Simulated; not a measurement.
Correlation energies from several functionals, in hartree. Species: Lu64+ [He] 2s2 2p3; Lr2+ [Rn] 5f14 7s1. Method: non-relativistic Kohn-Sham, PBE, spin-polarised, spherical densities, point nucleus; computed with a radial shooting solver on a logarithmic mesh with Libxc functionals. Every spin shell is full or empty, so the densities are truly spherical. Functionals are evaluated on that one density, not self-consistently.

functional,Lu64+,Lr2+
PW92,-0.91108,-11.006
VWN5,-0.91322,-11.049
PZ,-0.89537,-11.020
Wigner,-0.30138,-5.4796
Chachiyo,-0.88700,-10.897
PBE,-0.22981,-6.6309
PBEsol,-0.28627,-7.3770
LYP,-0.29457,-5.6501
PW91,-0.31411,-7.0922
AM05,-0.81752,-10.431
revTPSS,-0.23982,-6.6707
SCAN,-0.24185,-6.6987
B95,-0.42937,-8.3099
Tao-Mo,-0.20402,-6.5138

Time and hardware: of two timed runs behind this, the shorter took 0.13 s of wall time and the longer 0.52 s, on one thread (processor not recorded).
